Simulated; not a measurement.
All-electron atom: Bk LXIV in [Ar] 3d10 4s2 4p4. All-electron calculation, scalar-relativistic Kohn-Sham, PBEsol, spin-polarised, spherical densities, finite nucleus; open shells are filled with parallel spins first (spin-orbit coupling, left out, can overturn this in heavy ions); Fermi nuclear charge, rms radius 5.82 fm (estimated from 0.836 A^(1/3) + 0.57 fm). Program: a radial shooting solver on a logarithmic mesh with Libxc functionals.

Normalised radial functions P(r) = r R(r), r in bohr:

r           3d up    4p up
0.0005172  0.0000   0.0057
0.0005831  0.0000   0.0068
0.0006575  0.0000   0.0083
0.0007354  0.0001   0.0099
0.0008291  0.0001   0.0119
0.0009349  0.0001   0.0144
0.001054   0.0002   0.0174
0.001179   0.0002   0.0208
0.001329   0.0003   0.0251
0.001499   0.0004   0.0303
0.00169    0.0006   0.0366
0.00189    0.0007   0.0435
0.002131   0.0010   0.0525
0.002403   0.0014   0.0632
0.002709   0.0019   0.0760
0.00303    0.0025   0.0903
0.003417   0.0035   0.1083
0.003852   0.0048   0.1298
0.004343   0.0065   0.1552
0.004858   0.0087   0.1829
0.005477   0.0119   0.2175
0.006176   0.0162   0.2578
0.006963   0.0221   0.3043
0.007851   0.0300   0.3575
0.008781   0.0398   0.4134
0.009901   0.0538   0.4801
0.01116    0.0725   0.5532
0.01259    0.0972   0.6319
0.01408    0.1274   0.7086
0.01587    0.1692   0.7916
0.0179     0.2236   0.8715
0.02018    0.2933   0.9425
0.02257    0.3752   0.9946
0.02545    0.4843   1.0269
0.02869    0.6190   1.0251
0.03235    0.7821   0.9785
0.03618    0.9619   0.8857
0.0408     1.1842   0.7256
0.046      1.4348   0.4987
0.05186    1.7077   0.2075
0.05801    1.9733  -0.1118
0.06541    2.2552  -0.4829
0.07375    2.5146  -0.8494
0.08315    2.7280  -1.1646
0.09375    2.8702  -1.3748
0.1049     2.9186  -1.4296
0.1182     2.8645  -1.2980
0.1333     2.6955  -0.9529
0.1503     2.4200  -0.4125
0.1681     2.0873   0.2166
0.1895     1.6838   0.9339
0.2137     1.2725   1.5820
0.241      0.8939   2.0482
0.2695     0.5969   2.2490
0.3039     0.3541   2.1922
0.3426     0.1892   1.8973
0.3863     0.0899   1.4604
0.4321     0.0398   1.0256
0.4872     0.0144   0.6206
0.5493     0.0044   0.3268
0.6193     0.0011   0.1477
0.6927     0.0003   0.0604
0.781      0.0000   0.0193
0.8806     0.0000   0.0050

3d up: eigenvalue -7869.0 eV, 0 radial nodes, <r> = 0.126 bohr, 90 % of the charge inside 0.194 bohr. 4p up: eigenvalue -4446.0 eV, 2 radial nodes at r = 0.0559, 0.162 bohr, <r> = 0.280 bohr, 90 % of the charge inside 0.400 bohr.

The calculation behind this needed 0.19 s on one thread (processor not recorded).
